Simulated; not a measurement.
Values are calculated unless marked as measured or tabulated.
Species: Es91+. Configuration: [He] 2s2 2p4.

Level of theory: scalar-relativistic Kohn-Sham, BLYP, spin-polarised, spherical densities, finite nucleus; open shells are filled with parallel spins first (spin-orbit coupling, left out, can overturn this in heavy ions); Fermi nuclear charge, rms radius 5.85 fm (estimated from 0.836 A^(1/3) + 0.57 fm) (a radial shooting solver on a logarithmic mesh with Libxc functionals).

Energy parts (eV):
total: -522508.09
kinetic: 694925.89
electron-nucleus: -1234873.28
Hartree: 22094.26
exchange-correlation: -4654.97

Orbitals (lengths in bohr, moments of r in powers of bohr; r(90%) holds 90 % of the orbital's charge):
[
 {"orbital": "1s up", "occ.": "1", "eigenvalue (eV)": "-150166.6", "r(90%)": "0.0227", "<r>": "0.01218", "<r^2>": "0.0002106"},
 {"orbital": "1s down", "occ.": "1", "eigenvalue (eV)": "-150121.1", "r(90%)": "0.0227", "<r>": "0.01217", "<r^2>": "0.0002105"},
 {"orbital": "2s up", "occ.": "1", "eigenvalue (eV)": "-36991.27", "r(90%)": "0.0785", "<r>": "0.05017", "<r^2>": "0.003000"},
 {"orbital": "2s down", "occ.": "1", "eigenvalue (eV)": "-36912.15", "r(90%)": "0.0785", "<r>": "0.05020", "<r^2>": "0.003004"},
 {"orbital": "2p up", "occ.": "3", "eigenvalue (eV)": "-31905.39", "r(90%)": "0.0774", "<r>": "0.04739", "<r^2>": "0.002747"},
 {"orbital": "2p down", "occ.": "1", "eigenvalue (eV)": "-31817.72", "r(90%)": "0.0775", "<r>": "0.04745", "<r^2>": "0.002754"}
]

The highest occupied level is 2p down at -31818 eV. Spin moment in Bohr magnetons: 2. The electron density at the nucleus is 1.211e+07 e/bohr^3 (large components only). The spin density at the nucleus is -1387 e/bohr^3 (1s -3068, 2s 1680). For comparison, the ionisation energy in NIST's Atomic Spectra Database is 30700 eV (theoretical). In exact Kohn-Sham theory the highest level is minus the ionisation energy, but local and semilocal functionals leave it too shallow, through self-interaction and a potential that decays too fast; potentials with the right tail come closer. Summed over all electrons, <r^2> = 0.01742 bohr^2, which gives a Langevin (diamagnetic) susceptibility term of -0.0138 x 10^-6 cm^3/mol. The density falls to 0.001 e/bohr^3 at r = 0.23 bohr.

The run behind this took 0.11 s (wall time) on one thread (processor not recorded).
